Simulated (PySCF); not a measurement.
A species of formula C7H13FSi has this rotational fingerprint, computed with PBE0/pcSseg-1 in PySCF (dipole) on a GFN2-xTB geometry, gas phase:

| Item | Value |
| --- | --- |
| Rotational constants | A = 1260, B = 972.4, C = 587.9 MHz |
| Dipole components | \|μa\| = 0.24 D, \|μb\| = 1.28 D, \|μc\| = 1.49 D |
| Inertial defect | -60.98 u·Å² |
| κ | 0.14 |

**Question.** Which candidate fits, each taken in the one conformer that was computed?
A. `[CH2:1]=[C:2]([CH3:3])[Si@@H:4]1[CH2:5][CH2:6][CH2:7][C@H:8]1[F:9]` with C1–C2–Si4–C5 90°, C2–Si4–C5–C6 -134°, Si4–C5–C6–C7 40°, C5–C6–C7–C8 -51°, C6–C7–C8–F9 -80°
B. `[CH2:1]=[C:2]=[CH:3][C@H:4]([CH2:5][F:6])[CH2:7][CH2:8][SiH3:9]` with C2–C3–C4–C5 -121°, C3–C4–C5–F6 -63°, C3–C4–C7–C8 -168°, C4–C7–C8–Si9 177°
C. `[CH2:1]=[C:2]=[CH:3][C@H:4]([CH2:5][F:6])[SiH2:7][CH2:8][CH3:9]` with C2–C3–C4–C5 -127°, C3–C4–C5–F6 -69°, C3–C4–Si7–C8 -64°, C4–Si7–C8–C9 -176°
D. `[CH2:1]=[CH:2][C@@H:3]1[CH2:4][C@@H:5]([F:6])[CH2:7][CH2:8][SiH2:9]1` with C1–C2–C3–C4 -132°, C2–C3–C4–C5 180°, C3–C4–C5–F6 -56°, C4–C5–C7–C8 -65°, C5–C7–C8–Si9 56°
E. `[CH2:1]=[C:2]=[CH:3][Si@@H:4]([CH2:5][F:6])[CH2:7][CH2:8][CH3:9]` with C2–C3–Si4–C5 11°, C3–Si4–C5–F6 -66°, C3–Si4–C7–C8 92°, Si4–C7–C8–C9 -63°

**Answer.** C. It is C=C=C[C@H](CF)[SiH2]CC, an asymmetric top, point group C1. The candidates at the same level (rigid rotor, commonest isotopes):

```tsv
SMILES	A (MHz)	B (MHz)	C (MHz)	μa (D)	μb (D)	μc (D)	Δ (u·Å²)	point group	rotor
C=C(C)[Si@@H]1CCC[C@H]1F	2182	898.9	812.0	1.42	1.18	1.23	-171.49	C1	asymmetric top
C=C=C[Si@@H](CF)CCC	1937	767.5	594.2	1.77	0.20	1.36	-68.89	C1	asymmetric top
C=C=C[C@H](CF)[SiH2]CC	1260	972.4	587.9	0.24	1.28	1.49	-60.98	C1	asymmetric top
C=C[C@@H]1C[C@@H](F)CC[SiH2]1	2053	1032	803.5	0.52	0.42	1.43	-106.97	C1	asymmetric top
C=C=C[C@H](CF)CC[SiH3]	1764	617.0	490.7	0.28	0.75	1.59	-75.63	C1	asymmetric top
```

`C=C=C[C@H](CF)CC[SiH3]` has A 40 % too high; `C=C=C[Si@@H](CF)CCC` has A 54 % too high; `C=C[C@@H]1C[C@@H](F)CC[SiH2]1` has A 63 % too high; `C=C(C)[Si@@H]1CCC[C@H]1F` has A 73 % too high. No structure here is proved a minimum.

Timing: 5 timed runs behind this (PBE0/pcSseg-1 NMR shielding; inputs of 22 atoms) took 42 to 88 s of wall time each (median 45 s), on one thread of Arm Neoverse N1 or Arm Neoverse V2 (where recorded). Some hosts were shared with other jobs.
